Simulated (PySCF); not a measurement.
Isomers of C10H14, mass 134.110 u with the commonest isotopes. Method: PBE0-D3(BJ)/def2-SVP geometry optimisation, gas phase in PySCF. One conformer each, none proved a minimum here; rigid rotors.

Question: Order these by rotational constant B, smallest first.
A. `[CH3:1][CH2:2][CH2:3][CH2:4][c:5]1[cH:6][cH:7][cH:8][cH:9][cH:10]1` with C1–C2–C3–C4 180°, C2–C3–C4–C5 -64°, C3–C4–C5–C6 100°
B. `CC(C)(C)C1=C[C@@H]2C=C[C@H]12`
C. `[CH3:1][CH2:2][c:3]1[cH:4][cH:5][cH:6][c:7]([CH2:8][CH3:9])[cH:10]1` with C1–C2–C3–C4 90°, C6–C7–C8–C9 91°
D. `[CH3:1][c:2]1[cH:3][cH:4][cH:5][cH:6][c:7]1[CH:8]([CH3:9])[CH3:10]` with C6–C7–C8–C9 -63° (o-cymene)

Answer: A (712.4 MHz), C (825.9 MHz), B (973.8 MHz), D (1079 MHz).

Question: Order these by out-of-plane moment Σ m c² = (Ia + Ib − Ic)/2, largest first.
A. `[CH3:1][CH2:2][c:3]1[cH:4][cH:5][cH:6][c:7]([CH2:8][CH3:9])[cH:10]1` with C1–C2–C3–C4 90°, C6–C7–C8–C9 91°
B. `[CH3:1][CH2:2][CH2:3][CH2:4][c:5]1[cH:6][cH:7][cH:8][cH:9][cH:10]1` with C1–C2–C3–C4 180°, C2–C3–C4–C5 -64°, C3–C4–C5–C6 100°
C. `[CH3:1][c:2]1[cH:3][cH:4][cH:5][cH:6][c:7]1[CH:8]([CH3:9])[CH3:10]` with C6–C7–C8–C9 -63° (o-cymene)
D. `CC(C)(C)C1=C[C@@H]2C=C[C@H]12`

Answer: B (83.14 u·Å²), D (75.02 u·Å²), C (56.24 u·Å²), A (37.71 u·Å²).

Question: Order these by rotational constant A, largest first.
A. `[CH3:1][CH2:2][CH2:3][CH2:4][c:5]1[cH:6][cH:7][cH:8][cH:9][cH:10]1` with C1–C2–C3–C4 180°, C2–C3–C4–C5 -64°, C3–C4–C5–C6 100°
B. `[CH3:1][CH2:2][c:3]1[cH:4][cH:5][cH:6][c:7]([CH2:8][CH3:9])[cH:10]1` with C1–C2–C3–C4 90°, C6–C7–C8–C9 91° (m-diethylbenzene)
C. `[CH3:1][c:2]1[cH:3][cH:4][cH:5][cH:6][c:7]1[CH:8]([CH3:9])[CH3:10]` with C6–C7–C8–C9 -63°
D. `CC(C)(C)C1=C[C@@H]2C=C[C@H]12`

Answer: D (2595 MHz), A (2517 MHz), B (2277 MHz), C (1982 MHz).

```
                       SMILES  point group  Ia (u·Å²)  Ib (u·Å²)  Ic (u·Å²)      κ  μa (D)  μb (D)  μc (D)
CC(C)(C)C1=C[C@@H]2C=C[C@H]12           C1     194.77     518.98     563.70  -0.91    0.40    0.15    0.05
                 CCCCc1ccccc1           C1     200.75     709.44     743.92  -0.96    0.30    0.07    0.02
               Cc1ccccc1C(C)C            –     255.03     468.30     610.85  -0.56    0.49    0.44    0.00
               CCc1cccc(CC)c1           C2     221.99     611.93     758.49  -0.80    0.00    0.34    0.00
```

Cost: 4 timed runs behind this (PBE0-D3(BJ)/def2-SVP geometry optimisation; inputs of 24 atoms) took 2 to 5.6 min of wall time each, on one thread of Arm Neoverse V1 (where recorded). Some hosts were shared, so the times are rough.
